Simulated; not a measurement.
Values are calculated unless marked as measured or tabulated.
Am II, configuration [Rn] 5f7 7s1 (the NIST ground configuration). Level of theory: scalar-relativistic Kohn-Sham, SCAN, spin-unpolarised, spherical densities, finite nucleus; meta-GGA in the generalised Kohn-Sham scheme; Fermi nuclear charge, rms radius 5.9048 fm (a radial shooting solver on a logarithmic mesh with Libxc functionals).

Unscreened Slater integrals over Kohn-Sham orbitals (eV).

| integral | value |
|---|---|
| F0(5f,5f) | 18.711 |
| F2(5f,5f) | 9.0470 |
| F4(5f,5f) | 5.8274 |
| F6(5f,5f) | 4.2503 |
| F0(5f,7s) | 8.3376 |
| G3(5f,7s) | 0.59096 |
| F0(5f,6p) | 15.511 |
| F2(5f,6p) | 6.9725 |
| G2(5f,6p) | 4.9324 |
| G4(5f,6p) | 3.5594 |
| F0(5f,6s) | 17.929 |
| G3(5f,6s) | 5.7990 |
| F0(7s,7s) | 6.6116 |
| F0(7s,6p) | 8.1113 |
| G1(7s,6p) | 0.85309 |
| F0(7s,6s) | 8.3160 |
| G0(7s,6s) | 0.33881 |
| F0(6p,6p) | 14.028 |
| F2(6p,6p) | 7.6432 |
| F0(6p,6s) | 15.436 |
| G1(6p,6s) | 9.4993 |
| F0(6s,6s) | 17.585 |

Derived for the open shells (J is the average intra-shell exchange parameter used in DFT+U). 5f: F4/F2 = 0.644, F6/F2 = 0.470, J = (286 F2 + 195 F4 + 250 F6)/6435 = 0.7438 eV.

The run behind this needed 0.17 s on one thread (processor not recorded).
